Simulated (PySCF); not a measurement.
Order these species by their calculated properties.

All species are isolated and taken at one optimised geometry, non-relativistic unless stated. Electronic properties by PySCF.

The conformers computed, where there is a choice (atom-mapped SMILES and torsion angles):
- `[F:1][CH2:2][c:3]1[cH:4][cH:5][cH:6][cH:7][c:8]1[SiH2:9]`: F1–C2–C3–C4 123°
- `[PH2:1][Si:2]1[CH2:3][CH2:4][CH:5]=[CH:6][O:7]1`: H–P1–Si2–C3 85°, H–P1–Si2–C3 178°
- `[CH3:1][CH:2][CH+:3][CH3:4]`: C1–C2–C3–C4 180°
- `[CH2:1]=[CH:2][C:3]([S-:4])[N:5]([CH3:6])[CH3:7]`: C1–C2–C3–S4 -177°, C2–C3–N5–C6 77°
- `[CH3:1]/[N:2]=[CH:3]/[CH:4]=[CH:5]\[S+:6][CH3:7]`: N2–C3–C4–C5 0°, C4–C5–S6–C7 149°
- `[CH3:1][O:2][CH2:3][Si:4]([O:5][CH3:6])[O:7][CH3:8]`: C1–O2–C3–Si4 180°, O2–C3–Si4–O5 54°, C3–Si4–O5–C6 -59°, C3–Si4–O7–C8 -167°
- `[H]/[N:1]=[CH:2]\[C@@H:3]1[CH2:4][C@@H:5]1[S:6](=[O:7])(=[O:8])[O-:9]`: N1–C2–C3–C4 -142°, C4–C5–S6–O7 111°
- `[N:1]#[C:2][C:3]([CH:4]([F:5])[F:6])[C:7]([F:8])([F:9])[F:10]`: C2–C3–C4–F5 5°, C2–C3–C7–F8 147°

The conformers of `P[Si@H]1CC[C]=CO1` [doublet state] aren't listed.

(1) Rank by isotropic g value, highest first (unrestricted B3LYP/pcH-1, mean-field spin–orbit at GFN2-xTB geometries).
A. `C[CH][CH+]C` [radical]
B. `O1[Si](CCC=C1)P` [radical]
C. `FCc1ccccc1[SiH2]` [radical]
D. `P[Si@H]1CC[C]=CO1` [radical]

(2) Give the two extremes of that set as shifts from the free-electron value 2.002319.

(3) Rank by smallest rotational constant, lowest first (GFN2-xTB).
A. `N#C[C](C(F)F)C(F)(F)F` [radical]
B. `C=C[C]([S-])N(C)C` [radical]
C. `[O-]S(=O)([C@@H]1[C@H](/C=N\[H])C1)=O`
D. `C[CH+][CH]C` [radical]
E. `COC[Si](OC)OC` [radical]
F. `C/N=C/C=C\[S+]C` [radical]

(4) By how much do the two ends of that ranking differ?

Answers

(1) C (2.00370), A (2.00269), B (2.00245), D (2.00219).

(2) `P[Si@H]1CC[C]=CO1` [doublet state]: -130 ppm; `FCc1ccccc1[SiH2]` [doublet state]: +1380 ppm.

(3) E (0.766 GHz), A (0.826 GHz), C (0.987 GHz), F (1.228 GHz), B (1.318 GHz), D (3.591 GHz).

(4) By 2.825 GHz, between `C[CH][CH+]C` [charge +1 and doublet state] and `COC[Si](OC)OC` [doublet state].

Timing: 9 timed runs behind this (inputs of 11 to 19 atoms) took 17 s to 2.1 min of wall time each (median 78 s), on one thread of various Arm Neoverse and Intel Xeon processors. The hosts were shared, so the times are rough.
